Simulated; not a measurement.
Problem. Cf4+, configuration [Rn] 5f7.5 7p0.5 (fractional occupations, a model configuration). Method: scalar-relativistic Kohn-Sham, LDA (Slater exchange, Perdew-Zunger correlation), spin-polarised, spherical densities, finite nucleus; open shells are filled with parallel spins first (spin-orbit coupling, left out, can overturn this in heavy ions); Fermi nuclear charge, rms radius 5.84 fm (estimated from 0.836 A^(1/3) + 0.57 fm); computed with a radial shooting solver on a logarithmic mesh with Libxc functionals. Some entries of the table are withheld. Estimate them.

| orbital | occ. | eigenvalue (hartree) | r(max) (bohr) | <r> (bohr) |
|---|---|---|---|---|
| 1s up | 1 | -4977.339 | 0.007219 | 0.01241 |
| 1s down | 1 | -4977.339 | 0.007219 | 0.01241 |
| 2s up | 1 | -955.5826 | 0.04373 | 0.05202 |
| 2s down | 1 | -955.5804 | 0.04373 | 0.05202 |
| 2p up | 3 | -775.9988 | 0.03807 | 0.04937 |
| 2p down | 3 | -775.9966 | 0.03807 | 0.04937 |
| 3s up | 1 | -247.5431 | 0.1243 | 0.1344 |
| 3s down | 1 | -247.5092 | 0.1243 | 0.1344 |
| 3p up | 3 | -198.4135 | 0.1287 | 0.1401 |
| 3p down | 3 | -198.3781 | 0.1287 | 0.1401 |
| 3d up | 5 | -159.7236 | 0.1055 | 0.1279 |
| 3d down | 5 | -159.6947 | 0.1055 | 0.1278 |
| 4s up | 1 | -66.72526 | 0.2758 | 0.2891 |
| 4s down | 1 | -66.70030 | 0.2759 | 0.2891 |
| 4p up | 3 | -50.70921 | 0.2979 | 0.3142 |
| 4p down | 3 | -50.68597 | 0.2979 | 0.3142 |
| 4d up | 5 | -35.99427 | 0.3004 | 0.3249 |
| 4d down | 5 | -35.96866 | 0.3004 | 0.3248 |
| 4f up | 7 | -20.91892 | 0.2573 | 0.3157 |
| 4f down | 7 | -20.88340 | 0.2574 | 0.3155 |
| 5s up | 1 | -16.74458 | 0.5634 | 0.5890 |
| 5s down | 1 | -16.63887 | 0.5626 | 0.5878 |
| 5p up | 3 | -11.62367 | 0.6294 | 0.6660 |
| 5p down | 3 | -11.49418 | 0.6282 | 0.6645 |
| 5d up | 5 | -6.62099 | 0.7030 | 0.7685 |
| 5d down | 5 | -6.47443 | 0.7012 | 0.7673 |
| 6s up | 1 | -3.87478 | 1.167 | 1.257 |
| 6s down | 1 | -3.75079 | 1.172 | 1.268 |
| 6p up | 3 | -2.57158 | 1.388 | (1) |
| 6p down | 3 | -2.48058 | 1.401 | (2) |
| 5f up | 7 | -2.02092 | (3) | (4) |
| 5f down | 0.5 | -1.87910 | (5) | (6) |
| 7p up | 0.5 | -0.98857 | 3.156 | 3.326 |
| 7p down | 0 | -0.94998 | 3.186 | 3.367 |

Solution. 
(1) 6p up <r> (bohr): 1.526
(2) 6p down <r> (bohr): 1.546
(3) 5f up r(max) (bohr): 0.8540
(4) 5f up <r> (bohr): 1.057
(5) 5f down r(max) (bohr): 0.8533
(6) 5f down <r> (bohr): 1.074

The run behind this took 0.43 s of wall time on one thread (processor not recorded).
